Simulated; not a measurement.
Values are calculated unless marked as measured or tabulated.
Species: Ts I. Configuration: [Rn] 5f14 6d10 7s2 7p5 (a chosen configuration; the ground configuration is not known). Code: a radial shooting solver on a logarithmic mesh with Libxc functionals. Model: scalar-relativistic Kohn-Sham, PBE, spin-polarised, spherical densities, point nucleus; open shells are filled with parallel spins first (spin-orbit coupling, left out, can overturn this in heavy ions).

Normalised radial functions P(r) = r R(r), r in bohr:

r	6p down	6d down	7p up
0.0018	0.0194	0.0002	0.0062
0.002458	0.0305	0.0004	0.0097
0.003386	0.0478	0.0010	0.0153
0.004662	0.0736	0.0022	0.0235
0.00637	0.1093	0.0048	0.0349
0.008772	0.1573	0.0105	0.0502
0.01208	0.2123	0.0223	0.0678
0.0165	0.2578	0.0446	0.0822
0.02273	0.2640	0.0854	0.0842
0.0313	0.1839	0.1492	0.0585
0.04276	-0.0038	0.2254	-0.0014
0.05888	-0.2509	0.2773	-0.0802
0.08109	-0.3570	0.2226	-0.1136
0.1108	-0.1188	0.0066	-0.0368
0.1526	0.3496	-0.2868	0.1125
0.2101	0.4357	-0.3424	0.1364
0.287	-0.1693	0.0335	-0.0604
0.3953	-0.6910	0.4956	-0.2158
0.5443	-0.1336	0.3579	-0.0103
0.7496	0.9092	-0.3774	0.2999
1.024	1.1899	-0.9502	0.2227
1.41	0.7072	-0.9286	-0.2274
1.942	0.2201	-0.5374	-0.6107
2.653	0.0365	-0.2039	-0.6632
3.654	0.0026	-0.0466	-0.4616
5.032	0.0001	-0.0058	-0.2161
6.874	0.0000	-0.0004	-0.0685
9.467	0.0000	0.0000	-0.0121

6p down: eigenvalue -102.84 eV, 4 radial nodes at r = 0.0425, 0.120, 0.268, 0.567 bohr, <r> = 1.02 bohr, 90 % of the charge inside 1.45 bohr. 6d down: eigenvalue -30.989 eV, 3 radial nodes at r = 0.112, 0.281, 0.645 bohr, <r> = 1.35 bohr, 90 % of the charge inside 1.97 bohr. 7p up: eigenvalue -6.386 eV, 5 radial nodes at r = 0.0425, 0.120, 0.266, 0.549, 1.22 bohr, <r> = 2.85 bohr, 90 % of the charge inside 4.23 bohr.

The run behind this took 0.44 s of wall time on one thread (processor not recorded).
